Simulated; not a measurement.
Tb, configuration [Kr] 4d10 4f9.25 5s1.75 5p6 6s2 (fractional occupations, a model configuration).

All-electron calculation, Dirac Kohn-Sham, LDA (Slater exchange, Perdew-Zunger correlation), spin-unpolarised, spherical densities, point nucleus; open shells are shared between the two j in proportion to 2j + 1. Program: a radial shooting solver on a logarithmic mesh with Libxc functionals.

Energy parts (eV):
total: -318665.05
kinetic: 348473.98
electron-nucleus: -784755.74
Hartree: 124404.62
exchange-correlation: -6787.90

Orbitals (lengths in bohr, moments of r in powers of bohr; <r^-3> diverges for s and p1/2; r(max) is where P^2 peaks):
orbital     occ.  eigenvalue (eV)      <r>   <1/r>   r(max)  <r^-3>
1s1/2          2        -51757.38  0.02152   73.06  0.01365       -
2s1/2          2        -8575.970  0.09101   17.47  0.07772       -
2p1/2          2        -8152.479  0.07592   17.45  0.05860       -
2p3/2          4        -7406.712  0.08286   15.35  0.06453   10440
3s1/2          2        -1900.911   0.2392   6.370   0.2202       -
3p1/2          2        -1716.446   0.2288   6.289   0.2074       -
3p3/2          4        -1562.548   0.2420   5.755   0.2199    2227
3d3/2          4        -1243.761   0.2142   5.638   0.1742   375.9
3d5/2          6        -1210.150   0.2183   5.506   0.1778   332.8
4s1/2          2        -375.4464   0.5418   2.665   0.5052       -
4p1/2          2        -303.2195   0.5530   2.559   0.5088       -
4p3/2          4        -268.8076   0.5836   2.374   0.5357   498.2
4d3/2          4        -149.7087   0.6184   2.153   0.5421   71.32
4d5/2          6        -143.4994   0.6293   2.108   0.5509   62.15
5s1/2       1.75         -47.5332    1.328   1.005    1.182       -
5p1/2          2         -28.0990    1.503  0.8787    1.293       -
5p3/2          4         -23.6903    1.611  0.8116    1.377   62.48
6s1/2          2          -3.8729    4.098  0.3070    3.447       -
4f5/2    3.96429          -3.3162   0.9085   1.509   0.5530   8.351
4f7/2    5.28571          -2.5397   0.9328   1.483   0.5585   7.976

The highest occupied level is 4f7/2 at -2.540 eV. Summed over all electrons, <r^2> = 78.55 bohr^2, which gives a Langevin (diamagnetic) susceptibility term of -62.2 x 10^-6 cm^3/mol.

Cost: the calculation behind this needed 0.22 s on one thread (processor not recorded).
